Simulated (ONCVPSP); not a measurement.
Building the ONCV potential for astatine (At) (PBEsol, scalar-relativistic).

ONCVPSP 4.0.1 input, shortened (lines: element, Z, core and valence counts, functional; n l f; lmax; l rc ep ncon nbas qcut; lloc lpopt rc5 dvloc0; l nproj debl; icmod fcfact rcfact), PBEsol, scalar-relativistic:

```
  At 85.00   13    2  -116133      upf
    1    0    2.00
    2    0    2.00
    2    1    6.00
    3    0    2.00
    3    1    6.00
    3    2   10.00
    4    0    2.00
    4    1    6.00
    4    2   10.00
    4    3   14.00
    5    0    2.00
    5    1    6.00
    5    2   10.00
    6    0    2.00
    6    1    4.50
    1
    0    1.70    0.00    3    6    4.00
    1    2.00    0.00    5   10    4.20
    4    5    1.40    0.00
    0    1    1.60
    1    2    0.90
    3    5.00    1.15
```

All-electron outer shells of the reference configuration (PBEsol, scalar-relativistic, ld1.x):

```tsv
shell	level (eV)	outermost node (bohr)	outermost maximum (bohr)
5p	-121.12	0.46	0.81
5d	-43.93	0.49	0.97
6s	-23.56	0.93	1.70
6p	-10.49	1.07	2.16
```

**Question.** Is a potential produced?

**Answer.** No. ONCVPSP 4.0.1 stopped with "ERROR pspot: first pseudo wave function has node, program will stop": the optimised pseudo-wave of the first projector has a node, so the radial equation cannot be inverted for a potential. It happened in the s channel.

Run time: the ONCVPSP run behind this lasted 0.24 s of wall time on one thread (processor not recorded).
